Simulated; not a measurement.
The numbers below are computed, except where a source is named.
Rn7+, configuration [Xe] 4f14 5d10 6s1. Level of theory: scalar-relativistic Kohn-Sham, LB94 model potential, spin-polarised, spherical densities, finite nucleus; open shells are filled with parallel spins first (spin-orbit coupling, left out, can overturn this in heavy ions); Fermi nuclear charge, rms radius 5.6915 fm (a radial shooting solver on a logarithmic mesh with Libxc functionals).

Unscreened Slater integrals over Kohn-Sham orbitals (hartree). They are taken over the spin-up orbitals.

F0(6s,6s): 0.55140
F0(6s,5d): 0.63815
G2(6s,5d): 0.12846
F0(6s,5p): 0.66200
G1(6s,5p): 0.062727
F0(6s,5s): 0.67471
G0(6s,5s): 0.037572
F0(5d,5d): 0.85868
F2(5d,5d): 0.45617
F4(5d,5d): 0.30903
F0(5d,5p): 0.93389
F2(5d,5p): 0.48390
G1(5d,5p): 0.59875
G3(5d,5p): 0.37583
F0(5d,5s): 0.97349
G2(5d,5s): 0.41196
F0(5p,5p): 1.0393
F2(5p,5p): 0.56038
F0(5p,5s): 1.0993
G1(5p,5s): 0.73102
F0(5s,5s): 1.1754

Cost: the run behind this took 0.46 s on one thread (processor not recorded).
